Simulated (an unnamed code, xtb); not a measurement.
# Two structures of C2H5BLi−

Structure a: a singlet given by its coordinates. Structure b: a singlet given by its coordinates. Both are isolated ions in the gas phase, relaxed with r2SCAN-D4/def2-SVPD.

a (Å):

```xyz
9

C    -0.4750    1.7859    1.1624
C    -0.8347    0.7779    0.5535
B    -1.0750   -0.4960   -0.3397
Li    1.0455    0.7941   -0.5194
H     2.6049    1.3437   -0.9724
H    -0.0693   -0.6655   -1.0681
H    -2.0439   -0.3424   -1.0823
H    -0.2108    2.6634    1.7208
H    -1.2023   -1.5060    0.3514
```

Close contacts (Å): C1–C2 1.23, C1–Li4 2.47, C2–B3 1.57, C2–Li4 2.16, B3–Li4 2.49, C1–H8 1.07, B3–H6 1.25, B3–H7 1.23, B3–H9 1.23, Li4–H5 1.71, Li4–H6 1.92.

b (Å):

```csv
atom,x (Å),y (Å),z (Å)
C,0.2238,-1.4118,1.1720
C,0.5898,-0.2675,0.9133
B,1.0050,1.1648,0.3980
Li,0.1886,0.0066,-1.3156
H,1.8374,1.0208,-0.5148
H,0.0018,1.6996,-0.1067
H,1.4669,1.8922,1.2678
H,-0.0894,-2.4074,1.4205
H,-0.3599,-0.5374,-2.8494
```

Close contacts (Å): C1–C2 1.23, C2–B3 1.58, C2–Li4 2.28, B3–Li4 2.22, C1–H8 1.07, B3–H5 1.24, B3–H6 1.24, B3–H7 1.22, Li4–H5 2.09, Li4–H6 2.09, Li4–H9 1.72.

Task: Which of the two would you expect CCSD(T)/def2-SVPD + ΔMP2/def2-TZVPPD electronic energies to favour?

Result: Too close to call at this level: CCSD(T)/def2-SVPD + ΔMP2/def2-TZVPPD gives E(b) − E(a) = +0.41 kcal/mol.

Level by level:

| level | geometry | E(b) − E(a) (kcal/mol) | departure from the last row (kcal/mol) | job, with rough time for the two |
| --- | --- | --- | --- | --- |
| GFN2-xTB | GFN2-xTB | +0.68 | +0.27 | optimisation |
| HF/STO-3G | GFN2-xTB | +5.51 | +5.10 | single point, 0.16 s |
| r2SCAN-D4/def2-SVPD//GFN2-xTB | GFN2-xTB | +1.29 | +0.88 | single point, 1.8 s |
| r2SCAN-D4/def2-SVPD | r2SCAN-D4/def2-SVPD | +0.58 | +0.17 | optimisation, 21 s |
| HF/def2-SVPD | r2SCAN-D4/def2-SVPD | +0.51 | +0.10 | part of the CCSD(T) run |
| MP2/def2-SVPD | r2SCAN-D4/def2-SVPD | −0.25 | −0.66 | part of the CCSD(T) run |
| CCSD(T)/def2-SVPD | r2SCAN-D4/def2-SVPD | −0.17 | −0.58 | single point |
| CCSD(T)/def2-SVPD + ΔMP2/def2-TZVPPD | r2SCAN-D4/def2-SVPD | +0.41 |  | single point, 22 s |

The largest departure from CCSD(T)/def2-SVPD + ΔMP2/def2-TZVPPD is that of HF/STO-3G, 5.10 kcal/mol. The last row adds to CCSD(T) the change of the MP2 difference between the two basis sets, here +0.58 kcal/mol.

With harmonic frequencies from r2SCAN-D4/def2-SVPD (ideal gas, rigid rotor, one conformer each, 600 K, 1 atm): the zero-point term adds −0.06 kcal/mol; ΔH is +0.43 and ΔG +0.02 kcal/mol.

The correlated steps freeze 3 core orbitals; the last core shell of Li is correlated, in a basis made for valence electrons. Run with the unnamed code, xtb 6.7.1; the last row on 2 threads of Intel(R) Xeon(R) 6975P-C (Granite Rapids) on a shared host.
